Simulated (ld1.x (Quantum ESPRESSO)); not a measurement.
**oxygen (O): PAW pseudisation with PBEsol, scalar-relativistic reference atom.**

```json
{
  "Element": "oxygen (O)",
  "Generator": "ld1.x (Quantum ESPRESSO) 7.5",
  "Type": "PAW",
  "Functional": "PBEsol",
  "Relativity": "scalar-relativistic",
  "Frozen core": "[He]",
  "Valence charge": "6",
  "Reference configuration": "2s2 2p2 (charge +2)",
  "Partial waves": "2s (bound): rcut 0.65, rcutus 0.85 bohr; 2s channel at -0.9 Ry: rcut 0.65, rcutus 0.85 bohr; 2p (bound): rcut 1.50, rcutus 1.65 bohr; 2p channel at -0.05 Ry: rcut 1.50, rcutus 1.65 bohr; 3d channel at -0.1 Ry: rcut 1.10, rcutus 1.35 bohr",
  "Local potential": "all-electron potential smoothed inside 1.55 bohr (lloc = -1)",
  "Core correction": "Bessel-smoothed model core inside 0.40 bohr",
  "Augmentation charge": "PSQ, radius 0.70 bohr"
}
```

All-electron outer shells of the reference configuration (PBEsol, scalar-relativistic, ld1.x):

| shell | level (eV) | outermost node (bohr) | outermost maximum (bohr) |
| --- | --- | --- | --- |
| 2s | -58.13 | 0.28 | 0.84 |
| 2p | -43.11 | – | 0.75 |

Q: Does the generator finish with these settings?

A: Yes, a potential is produced and its reference levels are reproduced.

Q: Estimate the cutoffs (Ry, on a coarse ladder) from which the occupation-weighted sum of valence levels, in a spherical-Bessel basis at the reference potential, stays within 10 and 1 mRy of its value at 400 Ry.

A: 35 Ry and 55 Ry.

Q: What does a ghost test show?

A: No extra level below or beside the all-electron valence levels (s, p, d, f tested).

Q: Is the overlap operator S = 1 + Σ q|β⟩⟨β| positive definite (Bessel basis up to 400 Ry)?

A: Yes: its lowest eigenvalue is 0.20 (p channel).

Test run stopped at test 1 of 7 (negative rho).

Run time: the calculation behind this took 0.54 s of wall time on one thread (processor not recorded).
